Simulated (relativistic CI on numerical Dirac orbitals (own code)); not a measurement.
**Forbidden transitions in Fr⁵⁸⁺**

These numbers are calculated, not measured: Dirac-Coulomb-Breit CI, orbitals from a KLI potential per configuration, QED by a radiative potential, unscaled Slater integrals (own radial code, finite nucleus).

CI space (outside the closed core [Ar]): 3d¹⁰4s, 3d¹⁰4p, 3d¹⁰4d, 3d¹⁰4f, 3d¹⁰5s, 3d¹⁰5p, 3d¹⁰5d, 3d¹⁰5f, 3d¹⁰5g, 3d⁹4p², 3d¹⁰6s, 3d⁹4s², 3d⁸4s4p², 3d¹⁰6p, 3d⁹4p4d, 3d¹⁰6d. Levels of other configurations are missing.

```csv
λ vac (nm),Lower,Upper,Type,A (s⁻¹),E lower (Ry),E upper (Ry)
0.39787,3d¹⁰4p ²P°3/2 [3],3d⁹4p4d ²P°1/2 [145],E2,2.07e+10,27.270,256.307
0.39976,3d¹⁰4p ²P°1/2 [2],3d⁹4p4d ⁴F°5/2 [80],E2,1.62e+10,9.691,237.647
0.41676,3d¹⁰4p ²P°3/2 [3],3d⁹4p4d ²P°3/2 [117],E2,6.40e+10,27.270,245.923
0.41791,3d¹⁰4p ²P°3/2 [3],3d⁹4p4d ²P°1/2 [113],E2,5.77e+10,27.270,245.322
0.41875,3d¹⁰4p ²P°1/2 [2],3d⁹4p4d ²F°5/2 [62],E2,8.25e+10,9.691,227.307
0.41895,3d¹⁰4p ²P°1/2 [2],3d⁹4p4d ²D°3/2 [59],E2,8.61e+10,9.691,227.205
0.41919,3d¹⁰4p ²P°3/2 [3],3d⁹4p4d ²P°1/2 [110],E2,3.26e+10,27.270,244.657
0.41949,3d¹⁰4p ²P°3/2 [3],3d⁹4p4d ²D°5/2 [108],E2,5.41e+10,27.270,244.503
0.42839,3d¹⁰4p ²P°1/2 [2],3d⁹4p4d ⁴F°5/2 [44],E2,1.23e+10,9.691,222.408
0.42903,3d¹⁰4p ²P°1/2 [2],3d⁹4p4d ⁴D°3/2 [42],E2,7.72e+09,9.691,222.092
0.45668,3d¹⁰4p ²P°3/2 [3],3d⁹4p² ²F7/2 [53],M2,6.50e+07,27.270,226.811
0.45710,3d¹⁰4p ²P°1/2 [2],3d⁹4p² ²F5/2 [28],M2,4.72e+07,9.691,209.049
0.47519,3d¹⁰4s ²S1/2 [1],3d⁹4p² ²D5/2 [24],E2,1.31e+08,0.000,191.768
0.49804,3d¹⁰4s ²S1/2 [1],3d⁹4s² ²D3/2 [22],E2,2.04e+10,0.000,182.969
0.49987,3d¹⁰4p ²P°3/2 [3],3d⁹4p² ²F7/2 [33],M2,4.15e+06,27.270,209.571
0.50049,3d¹⁰4p ²P°1/2 [2],3d⁹4p² ²D5/2 [24],M2,1.86e+07,9.691,191.768
0.50226,3d¹⁰4p ²P°3/2 [3],3d⁹4p² ⁴D7/2 [26],M2,1.85e+07,27.270,208.705
0.52871,3d¹⁰4s ²S1/2 [1],3d⁹4s² ²D5/2 [18],E2,1.72e+10,0.000,172.357
5.0329,3d⁹4p² ⁴D7/2 [26],3d⁹4p² ²F7/2 [53],M1,3.53e+07,208.705,226.811
5.0359,3d⁹4p² ⁴D7/2 [26],3d⁹4p² ⁴F9/2 [52],M1,4.79e+07,208.705,226.800
5.0816,3d⁹4p² ⁴F5/2 [36],3d⁹4p² ²F7/2 [76],M1,6.95e+07,219.591,237.523
5.1187,3d⁹4p² ²D5/2 [24],3d⁹4p² ²F7/2 [33],M1,5.02e+06,191.768,209.571
5.1187,3d⁹4p² ²D5/2 [24],3d⁹4p² ²F7/2 [33],E2,5.36e+06,191.768,209.571
5.1304,3d⁹4p² ²F5/2 [28],3d⁹4p² ²F7/2 [53],M1,5.37e+07,209.049,226.811
5.1476,3d⁹4p² ²G7/2 [37],3d⁹4p² ²F7/2 [76],E2,6.44e+06,219.821,237.523
5.1476,3d⁹4p² ²G7/2 [37],3d⁹4p² ²F7/2 [76],M1,5.52e+07,219.821,237.523
5.1652,3d⁹4p² ²G9/2 [29],3d⁹4p² ²F7/2 [53],M1,1.36e+07,209.168,226.811
5.1683,3d⁹4p² ²G9/2 [29],3d⁹4p² ⁴F9/2 [52],E2,5.42e+06,209.168,226.800
5.1683,3d⁹4p² ²G9/2 [29],3d⁹4p² ⁴F9/2 [52],M1,5.11e+07,209.168,226.800
5.2601,3d⁹4p² ²D3/2 [25],3d⁹4p² ²G7/2 [37],E2,5.11e+06,202.496,219.821
5.2733,3d⁹4p² ²D5/2 [24],3d⁹4p² ²F5/2 [28],M1,7.24e+07,191.768,209.049
5.2858,3d⁹4p² ²F7/2 [33],3d⁹4p² ²F7/2 [53],M1,1.48e+07,209.571,226.811
5.2890,3d⁹4p² ²F7/2 [33],3d⁹4p² ⁴F9/2 [52],M1,2.65e+07,209.571,226.800
5.3804,3d⁹4p² ²D5/2 [24],3d⁹4p² ⁴D7/2 [26],M1,7.16e+07,191.768,208.705
5.4549,3d⁹4p4d ²H°9/2 [77],3d⁹4p4d ²H°11/2 [133],M1,6.26e+07,237.525,254.231
5.4573,3d⁹4p4d ⁴F°9/2 [50],3d⁹4p4d ⁴H°13/2 [101],E2,4.10e+06,226.624,243.322
5.4649,3d⁹4p4d ²G°9/2 [63],3d⁹4p4d ⁴G°11/2 [105],M1,5.20e+07,227.377,244.052
5.5334,3d⁹4p4d ²H°11/2 [54],3d⁹4p4d ⁴H°13/2 [101],E2,1.56e+06,226.854,243.322
5.5334,3d⁹4p4d ²H°11/2 [54],3d⁹4p4d ⁴H°13/2 [101],M1,6.04e+07,226.854,243.322
8.3538,3d⁹4p4d ⁴H°13/2 [101],3d⁹4p4d ²H°11/2 [133],M1,2.06e+07,243.322,254.231
8.4980,3d⁹4p² ⁴F9/2 [52],3d⁹4p² ²F7/2 [76],M1,2.14e+07,226.800,237.523
8.5546,3d⁹4p² ²G9/2 [29],3d⁹4p² ²G7/2 [37],M1,2.15e+07,209.168,219.821
```

Terms are leading LS components. Brackets give the number of a level in order of energy, since labels repeat. The list gives strong lines, with weight on those to low levels, among the lowest 147 of 358 levels, so that lines to higher ones, which can be the strongest, are missing. Levels whose partners in the same complex of configurations lie outside the list can be far off, and so can their lines. Rates are taken at the computed energies, electric ones in the length gauge.

At this charge energies of transitions that change n are usually good to better than 1 %, and those within a shell (Δn = 0) to a few per cent.

LS names give the leading component of a level, which can be under half, so a name can repeat, a term be missing and a line seem to break the LS rules.

Cost: the calculation behind this needed 0.85 s on one thread (processor not recorded).
